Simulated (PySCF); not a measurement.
OY (SMILES [O]=[Y]), doublet, at a GFN2-xTB geometry (such geometries of metal compounds can be far from the true shape) (core potentials on Y); B3LYP/def2-SVPD, IEF-PCM(2-propanol) (PySCF).

Input for PySCF:
```python
from pyscf import gto, scf, dft, solvent

mol = gto.M(
    atom='''
Y    -0.000000   -0.000000   -0.320924
O     0.000000    0.000000    1.564504
''',
    basis='def2-svpd',
    ecp={'Y': 'def2-svpd'},
    charge=0,
    spin=1,
    verbose=4,
)

mf = dft.UKS(mol)
mf.xc = 'b3lyp'
mf = mf.PCM()
mf.with_solvent.method = 'IEF-PCM'
mf.with_solvent.eps = 19.264
mf.with_solvent.lebedev_order = 11
mf.kernel()
```

What the program printed (banner, timings and long lists left out):

```
PySCF version 2.14.0

[INPUT] verbose = 4
[INPUT] num. atoms = 2
[INPUT] num. electrons = 19
[INPUT] charge = 0
[INPUT] spin (= nelec alpha-beta = 2S) = 1
[INPUT] symmetry False subgroup None
[INPUT] Mole.unit = angstrom
[INPUT] Symbol           X                Y                Z      unit          X                Y                Z       unit  Magmom
[INPUT]  1 Y      0.000000000000   0.000000000000  -0.320924000000 AA    0.000000000000   0.000000000000  -0.606458466800 Bohr   0.0
[INPUT]  2 O      0.000000000000   0.000000000000   1.564504000000 AA    0.000000000000   0.000000000000   2.956484080787 Bohr   0.0

nuclear repulsion = 24.6986862192351
number of shells = 21
number of NR pGTOs = 93
number of NR cGTOs = 57
basis = def2-svpd
ecp = {'Y': 'def2-svpd'}

******** <class 'pyscf.solvent._attach_solvent.PCMUKS'> ********
method = PCMUKS
initial guess = minao
damping factor = 0
level_shift factor = 0
DIIS = <class 'pyscf.scf.diis.CDIIS'>
diis_start_cycle = 1
diis_space = 8
diis_damp = 0
SCF conv_tol = 1e-09
SCF conv_tol_grad = None
SCF max_cycles = 50
direct_scf = True
direct_scf_tol = 1e-13
number electrons alpha = 10  beta = 9
XC library pyscf.dft.libxc version 7.1.2
    S. Lehtola, C. Steigemann, M. J. T. Oliveira, and M. A. L. Marques,  SoftwareX 7, 1–5 (2018)
XC functionals = b3lyp
    P. J. Stephens, F. J. Devlin, C. F. Chabalowski, and M. J. Frisch,  J. Phys. Chem. 98, 11623 (1994)
radial grids:
    Treutler-Ahlrichs [JCP 102, 346 (1995); DOI:10.1063/1.469408] (M4) radial grids

becke partition: Becke, JCP 88, 2547 (1988); DOI:10.1063/1.454033
pruning grids: <function nwchem_prune>
grids dens level: 3
symmetrized grids: False
atomic radii adjust function: <function treutler_atomic_radii_adjust>
small_rho_cutoff = 0
******** <class 'pyscf.solvent.pcm.PCM'> (In testing) ********

WARN: PCM is an experimental feature. It is still in testing.
Features and APIs may be changed in the future.

lebedev_order = 11 (50 grids per sphere)
eps = 19.264
frozen = False
Set gradient conv threshold to 3.16228e-05
tot grids = 35960
PCM E_diel = -0.0704471927138892
Solvent Energy = -0.0704471927138892
init E= -108.072227160273

PCM E_diel = -0.0656484019102972
Solvent Energy = -0.0656484019102972
cycle= 1 E= -113.178626763517  delta_E= -5.11  |g|= 0.76  |ddm|= 3.39
PCM E_diel = -0.0491765386281368
Solvent Energy = -0.0491765386281368
cycle= 2 E= -111.307911019262  delta_E= 1.87  |g|= 1.94  |ddm|= 3.59
PCM E_diel = -0.0993177500598021
Solvent Energy = -0.0993177500598021
cycle= 3 E= -113.415908595593  delta_E= -2.11  |g|= 0.475  |ddm|= 2.59
PCM E_diel = -0.0485641186037895
Solvent Energy = -0.0485641186037895
cycle= 4 E= -113.529151940277  delta_E= -0.113  |g|= 0.074  |ddm|= 0.935
PCM E_diel = -0.0502535946750743
Solvent Energy = -0.0502535946750743
cycle= 5 E= -113.531502783344  delta_E= -0.00235  |g|= 0.0169  |ddm|= 0.169
PCM E_diel = -0.0516556079277697
Solvent Energy = -0.0516556079277697
cycle= 6 E= -113.531646178694  delta_E= -0.000143  |g|= 0.00401  |ddm|= 0.0619
PCM E_diel = -0.0516339768494042
Solvent Energy = -0.0516339768494042
cycle= 7 E= -113.531656528396  delta_E= -1.03e-05  |g|= 0.000474  |ddm|= 0.0221
PCM E_diel = -0.0516373703697038
Solvent Energy = -0.0516373703697038
cycle= 8 E= -113.531657153868  delta_E= -6.25e-07  |g|= 0.000191  |ddm|= 0.00799
PCM E_diel = -0.0516463196366673
Solvent Energy = -0.0516463196366673
cycle= 9 E= -113.531657199506  delta_E= -4.56e-08  |g|= 8.33e-05  |ddm|= 0.000664
PCM E_diel = -0.0516535952913566
Solvent Energy = -0.0516535952913566
cycle= 10 E= -113.531657211022  delta_E= -1.15e-08  |g|= 1.44e-05  |ddm|= 0.000352
PCM E_diel = -0.0516539878210915
Solvent Energy = -0.0516539878210915
cycle= 11 E= -113.531657211587  delta_E= -5.65e-10  |g|= 6.47e-06  |ddm|= 9.66e-05
PCM E_diel = -0.0516556242987921
Solvent Energy = -0.0516556242987921
Extra cycle  E= -113.531657211585  delta_E= 1.93e-12  |g|= 1.33e-05  |ddm|= 4.57e-05
converged SCF energy = -113.531657211585  <S^2> = 0.7504469  2S+1 = 2.0004469
```
